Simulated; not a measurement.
Computed with an electronic-structure code on PBE0-D4/def2-TZVP structures; ΔE is electronic, products minus reactants. CCSD(T)/CBS is the MP2 limit (def2-TZVPP, def2-QZVPP) plus CCSD(T) − MP2 in def2-TZVPP, frozen cores. This one scheme is used for every species. Functionals use def2-TZVPP. B3LYP here is the variant with VWN-RPA as its local correlation; programs differ in this. def2 core potentials past Kr. For Sn outer-core shells are correlated without core-valence functions, which leaves a few kJ/mol of doubt a bond. One conformer a species, not always the lowest.

Consider the cleavage of the Si–Sn bond: `C[SiH2][SnH2][SH]` + `BO` → `BO[SiH2]C` + `[SH][SnH3]`.

| species | B3LYP energy (Eh) |
| --- | --- |
| `C[SiH2][SnH2][SH]` | -945.08842 |
| `BO` | -101.96141 |
| `BO[SiH2]C` | -432.06687 |
| `[SH][SnH3]` | -615.00681 |

Problem. Work out ΔE.

Solution. ΔE = (-432.06687) + (-615.00681) − (-945.08842) − (-101.96141) = -0.02385 Eh = -62.6 kJ/mol. CCSD(T)/CBS gives -54.5 kJ/mol.

Largest T1 diagnostic among the species: 0.014.

The D4 term adds +5.6 kJ/mol with B3LYP and +3.5 kJ/mol with PBE0; it sums over pairs of atoms, weighted by their polarisabilities, and B3LYP, whose exchange is more repulsive, gets the larger term. From PBE to PBE0 (25 % exact exchange), in def2-TZVPP and without D4, ΔE moves by −7.3 kJ/mol. In def2-TZVPP, CCSD(T) changes the Hartree–Fock value by +28.4 kJ/mol (the triples alone add +4.0 kJ/mol) and MP2 changes it by +29.6 kJ/mol.

Wall-clock times of runs on species here (5 to 12 atoms): PBE0-D4/def2-TZVPP single point (4 runs), 0.65 to 4.6 s each; CCSD(T)/def2-TZVPP single point (4 runs), 2.5 s to 5.4 min each. They ran on 2 to 4 threads of AMD EPYC 9R45 or Arm Neoverse V1 (where recorded). Some hosts were shared, and the program was a development build.
